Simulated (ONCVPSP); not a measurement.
**Logarithmic derivatives: Yb, ONCV**

ONCVPSP 4.0.1 input, shortened (lines: element, Z, core and valence counts, functional; n l f; lmax; l rc ep ncon nbas qcut; lloc lpopt rc5 dvloc0; l nproj debl; icmod fcfact rcfact), Wu-Cohen, non-relativistic:

```
  Yb 70.00    9    5  -118130      upf
    1    0    2.00
    2    0    2.00
    2    1    6.00
    3    0    2.00
    3    1    6.00
    3    2   10.00
    4    0    2.00
    4    1    6.00
    4    2   10.00
    4    3   14.00
    5    0    2.00
    5    1    6.00
    5    2    0.50
    6    0    1.50
    3
    0    2.25    0.00    4    8    4.50
    1    2.15    0.00    4    8    6.60
    2    2.30    0.00    4    9    4.50
    3    0.85    0.00    4    9   17.00
    4    5    0.75    0.00
    0    2    3.90
    1    3    2.20
    2    2    0.70
    3    2    1.80
    3    3.00    1.10
```

The phase is arctan(r·R′/R) of the radial function R(r), unwrapped; energies in Ha, scanned from -3 to 5 Ha. A pole is an energy at which the radial function vanishes at the test radius. The pseudo phase is shifted by a multiple of π to meet the all-electron one at the reference energy, and phase errors are pseudo minus all-electron; the curves can meet again beyond the range given. Levels narrower than the energy grid can be missing from the lists of poles.

Q: For each channel, where are the poles, and over which energies does the pseudopotential scatter like the atom?

A:

| channel | radius (bohr) | reference energy (Ha) | poles, all-electron | poles, pseudo | unbroken range about the reference energy with phases within 0.05 rad | phase error 1 Ha above the reference energy (rad) |
| --- | --- | --- | --- | --- | --- | --- |
| s | 2.29 | -0.13 | -1.48, 3.34 | -1.48, 2.99 | below 3.3 | -0.006 |
| p | 2.18 | -0.94 | -0.53, 4.81 | -0.53, 4.81 | the whole range | -0.000 |
| d | 2.34 | -0.04 | 0.79 | 0.79 | the whole range | +0.000 |
| f | 0.86 | -0.25 | 2.36 | 2.36 | the whole range | +0.000 |

Note: ghosts flagged at negative energy: s at -392.2 eV, d at -320.1 eV; GHOST(+) flagged for p at 39.4 eV. A true bound ghost makes a file unfit for plane-wave use.

Phases in the p channel:

```csv
E (Ha),all-electron,pseudo
-2.98,1.286,1.286
-2.76,1.262,1.262
-2.54,1.232,1.232
-2.32,1.191,1.191
-2.10,1.131,1.131
-1.88,1.034,1.034
-1.66,0.849,0.849
-1.44,0.399,0.399
-1.22,-0.552,-0.552
-1.00,-1.178,-1.178
-0.78,-1.428,-1.428
-0.56,-1.556,-1.556
-0.34,-1.640,-1.640
-0.12,-1.707,-1.707
0.10,-1.770,-1.770
0.32,-1.837,-1.837
0.54,-1.918,-1.918
0.76,-2.028,-2.028
0.98,-2.195,-2.195
1.20,-2.476,-2.476
1.42,-2.954,-2.954
1.64,-3.535,-3.535
1.86,-3.951,-3.951
2.08,-4.188,-4.188
2.30,-4.328,-4.328
2.52,-4.419,-4.419
2.74,-4.482,-4.482
2.96,-4.529,-4.529
3.18,-4.566,-4.566
3.40,-4.595,-4.595
3.62,-4.620,-4.620
3.84,-4.641,-4.641
4.06,-4.660,-4.660
4.28,-4.676,-4.676
4.50,-4.692,-4.692
4.72,-4.707,-4.707
4.94,-4.721,-4.721
```

Timing: the ONCVPSP run behind this took 7.7 s (wall time) on one thread (processor not recorded).
